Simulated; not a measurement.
Reactions of `C=CB1C[SiH2]1`.

Isolated molecules relaxed with PBE0-D4/def2-TZVP; ΔE leaves out vibrations. CCSD(T)/CBS is the MP2 limit (def2-TZVPP, def2-QZVPP) plus CCSD(T) − MP2 in def2-TZVPP, frozen cores. This one scheme is used for every species, atoms too. DFT in def2-TZVPP. B3LYP here is the variant with VWN-RPA as its local correlation; programs differ in this. Open shells (•) are unrestricted, without spin–orbit coupling. Spin–orbit coupling would lower the free atoms: a little for B, C, Si. Elements past krypton have def2 core potentials. Bonds to Br, I are less sure, by a few kJ/mol each and by 10 to 20 or more in all where they break to atoms, as the def2 sets lack core-valence functions. Scalar relativity is left out up to krypton. Each species was taken in one conformer, which may not be the lowest.

```csv
reaction,B3LYP-D4 (kJ/mol),ωB97X-V (kJ/mol),CCSD(T)/CBS(def2) (kJ/mol)
`C=CB1C[SiH2]1` → `B[SiH](C)C#C`,13,12,5
`C=CB1C[SiH2]1` + HBr → `BrB1C[SiH2]1` + `C=C`,-51,-54,-56
`C=CB1C[SiH2]1` → `B[SiH]1CC1=C`,68,69,73
`C=CB1C[SiH2]1` + `C[O][Al]([Cl])[Cl]` → `COB1C[SiH2]1` + `C=[CH][Al]([Cl])[Cl]`,9,4,11
`C=CB1C[SiH2]1` + HI → `IB1C[SiH2]1` + `C=C`,-41,-43,-50
`C=CB1C[SiH2]1` → B• + 3 C• + 7 H• + Si•,4591,4587,4564
`C=CB1C[SiH2]1` + NH₃ → `NB1C[SiH2]1` + `C=C`,-103,-108,-99
`C=CB1C[SiH2]1` + PH₃ → `PB1C[SiH2]1` + `C=C`,-4,-7,-7
`C=CB1C[SiH2]1` + `N[SiH3]` → `C=CN[SiH3]` + `B1C[SiH2]1`,57,57,63
`C=CB1C[SiH2]1` → `BC([SiH3])C#C`,27,28,23
```

Largest T1 diagnostic: 0.017, for `PB1C[SiH2]1`.

Wall times of runs on species here (2 to 12 atoms): PBE0-D4/def2-TZVPP single point (19 runs), 0.35 to 7.5 s each on 2 to 4 threads; PBE0-D4/def2-TZVP vibrational analysis (14 runs), 3.5 s to 4.9 min each on 2 to 4 threads, plus one NVIDIA H100 GPU for one of the runs. They ran on various AMD EPYC, Arm Neoverse and Intel Xeon processors (where recorded). Some hosts and some GPUs were shared, and the program was a development build.
